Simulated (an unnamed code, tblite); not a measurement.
Series AlCl2X: gap (eV) at several levels, gas phase, relaxed structures; the unnamed code, xTB through tblite. Core potentials for I in the def2 sets, no spin–orbit coupling. The structures are stationary points that may keep the symmetry of their start.

```
                species    state             geometry  GFN1-xTB  PBE-D4/def2-SVP  PBE-D4/def2-TZVP  PBE0-D4/def2-SVP  PBE0-D4/def2-TZVP
        AlCl2I (AlICl2)  singlet     PBE0-D4/def2-SVP      4.79             4.74              4.69              6.73               6.67
                 AlCl2F  singlet  r2SCAN-D4/def2-TZVP      5.00             6.00              6.00              8.35               8.31
      AlCl2Br (AlBrCl2)  singlet    B3LYP-D4/def2-SVP      4.81             5.37              5.33              7.57               7.50
        AlCl2H (AlHCl2)  singlet    PBE0-D4/def2-TZVP      5.62             5.73              5.75              7.90               7.88
    AlCl2(CN) (AlCNCl2)  singlet   r2SCAN-D4/def2-SVP      5.17             5.26              5.27              7.48               7.49
    AlCl2(OH) (AlCl2OH)  singlet    PBE0-D4/def2-TZVP      5.41             6.02              6.03              8.37               8.34
  AlCl2(CCH) (C2HAlCl2)  singlet     PBE0-D4/def2-SVP      5.49             4.90              4.89              6.97               6.93
  AlCl2(NCS) (AlCSNCl2)  singlet      PBE-D4/def2-SVP      2.96             4.09              4.05              5.99               5.95
  AlCl2(NCO) (AlCNCl2O)  singlet      PBE-D4/def2-SVP      4.45             5.42              5.43              7.64               7.64
  AlCl2(NH2) (AlNCl2H2)  singlet     PBE0-D4/def2-SVP      4.13             5.12              5.09              7.43               7.37
     AlCl2Me (CH3AlCl2)  singlet     PBE0-D4/def2-SVP      5.15             5.89              5.87              8.01               7.98
AlCl2(SiH3) (AlSiH3Cl2)  singlet     PBE0-D4/def2-SVP      4.44             4.67              4.59              6.54               6.45
 AlCl2(OMe) (CH3AlCl2O)  singlet   r2SCAN-D4/def2-SVP      4.86             5.35              5.30              7.79               7.70
 AlCl2(SMe) (CH3AlCl2S)  singlet   r2SCAN-D4/def2-SVP      4.32             4.69              4.62              6.74               6.65
```

Problem. Estimate the column for r2SCAN-D4/def2-TZVP.

Solution. AlCl2I (AlICl2) 5.39; AlCl2F 6.84; AlCl2Br (AlBrCl2) 6.10; AlCl2H (AlHCl2) 6.45; AlCl2(CN) (AlCNCl2) 5.85; AlCl2(OH) (AlCl2OH) 6.88; AlCl2(CCH) (C2HAlCl2) 5.39; AlCl2(NCS) (AlCSNCl2) 4.55; AlCl2(NCO) (AlCNCl2O) 6.09; AlCl2(NH2) (AlNCl2H2) 5.88; AlCl2Me (CH3AlCl2) 6.53; AlCl2(SiH3) (AlSiH3Cl2) 5.05; AlCl2(OMe) (CH3AlCl2O) 6.08; AlCl2(SMe) (CH3AlCl2S) 5.29.

Over the 14 species that have every level, the mean is 4.76 at GFN1-xTB, 5.23 at PBE-D4/def2-SVP, 5.21 at PBE-D4/def2-TZVP, 5.88 at r2SCAN-D4/def2-TZVP, 7.39 at PBE0-D4/def2-SVP, 7.35 at PBE0-D4/def2-TZVP. Orbital gaps grow with the share of exact exchange and aren't one observable across functionals.

Cost: wall time on various AMD EPYC, Arm Neoverse and Intel Xeon processors: PBE0-D4/def2-SVP single point in the unnamed code (14 runs, 4 to 8 atoms), 0.5 to 2 s each on 2 to 4 threads; B3LYP-D4/def2-SVP relaxation in the unnamed code (4 atoms), 4.5 s on 4 threads; PBE0-D4/def2-TZVP single point in the unnamed code (42 runs, 4 to 8 atoms), 0.85 to 50 s each on 2 to 4 threads; PBE-D4/def2-SVP relaxation in the unnamed code (2 runs, 6 atoms), 6.5 to 7 s each on 2 to 4 threads; PBE0-D4/def2-TZVP relaxation in the unnamed code (2 runs, 4 to 5 atoms), 3 to 25 s each on 4 threads. The hosts were shared, so the times are rough. The unnamed code was a development build.
